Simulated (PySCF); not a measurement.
## Th⁵⁵⁺: fine-structure interval

Th⁵⁵⁺ [Ar] 3d10 4s2 4p5 [4p1/2^2 4p3/2^3, M_J = 3/2] → Th⁵⁵⁺ [Ar] 3d10 4s2 4p5 [4p1/2^1 4p3/2^4, M_J = 1/2], as a difference of total energies. Computed with PySCF 2.14 in an even-tempered Gaussian basis (16 s from 8.9 bohr⁻², ratio 2.8; 14 p from 12 bohr⁻², ratio 2.8; 8 d from 21 bohr⁻², ratio 2.8; 4 f from 52 bohr⁻², ratio 3), with the two-component X2C-1e Hamiltonian. Correlated levels: [Ne] frozen; the 78 highest virtual spinors dropped. "Screened" scales the spin-orbit matrix elements by Boettger's factors to mimic the two-electron term; Breit and QED terms are absent.

```csv
method,fine-structure interval (cm⁻¹)
GHF (screened spin-orbit),2161100
GMP2 (screened spin-orbit),2160000
GHF (bare spin-orbit),2219600
```
